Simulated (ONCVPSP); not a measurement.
## Logarithmic derivatives: copper, ONCV

ONCVPSP 4.0.1 input, shortened (lines: element, Z, core and valence counts, functional; n l f; lmax; l rc ep ncon nbas qcut; lloc lpopt rc5 dvloc0; l nproj debl; icmod fcfact rcfact), PBE, scalar-relativistic:

```
  Cu 29.00    3    4        4      upf
    1    0    2.00
    2    0    2.00
    2    1    6.00
    3    0    2.00
    3    1    6.00
    3    2   10.00
    4    0    1.00
    2
    0    1.05    0.00    4    7   10.00
    1    1.15    0.00    4    8   11.40
    2    1.20    0.00    4    9   13.90
    4    1    0.65    4.00
    0    2    1.60
    1    2    3.50
    2    2    1.40
    2    0.70    0.85
```

The phase is arctan(r·R′/R) of the radial function R(r), unwrapped; energies in Ha, scanned from -6 to 5 Ha. A pole is an energy at which the radial function vanishes at the test radius. The pseudo phase is shifted by a multiple of π to meet the all-electron one at the reference energy, and phase errors are pseudo minus all-electron; the curves can meet again beyond the range given. Levels narrower than the energy grid can be missing from the lists of poles.

**Question.** For each channel, where are the poles, and over which energies does the pseudopotential scatter like the atom?

**Answer.**

```
channel  radius (bohr)  reference energy (Ha)  poles, all-electron  poles, pseudo  unbroken range about the reference energy with phases within 0.05 rad  phase error 1 Ha above the reference energy (rad)
      s           1.06                  -0.17                -2.67          -2.67                                                        the whole range                                             -0.000
      p           1.16                  -2.65                -1.58          -1.58                                                        the whole range                                             -0.000
      d           1.21                  -0.19                 0.91           0.91                                                        the whole range                                             +0.000
```

Phases in the p channel:

```
E (Ha)  all-electron  pseudo
 -5.96         1.090   1.090
 -5.40         1.002   1.002
 -4.84         0.852   0.852
 -4.28         0.545   0.545
 -3.72        -0.126  -0.126
 -3.16        -0.900  -0.900
 -2.60        -1.288  -1.288
 -2.04        -1.476  -1.476
 -1.48        -1.588  -1.588
 -0.92        -1.668  -1.668
 -0.36        -1.735  -1.735
  0.20        -1.798  -1.798
  0.76        -1.863  -1.863
  1.32        -1.938  -1.938
  1.88        -2.032  -2.032
  2.44        -2.160  -2.160
  3.00        -2.347  -2.347
  3.56        -2.633  -2.634
  4.12        -3.043  -3.044
  4.68        -3.495  -3.496
```

Cost: the ONCVPSP run behind this needed 3.6 s of wall time on one thread (processor not recorded).
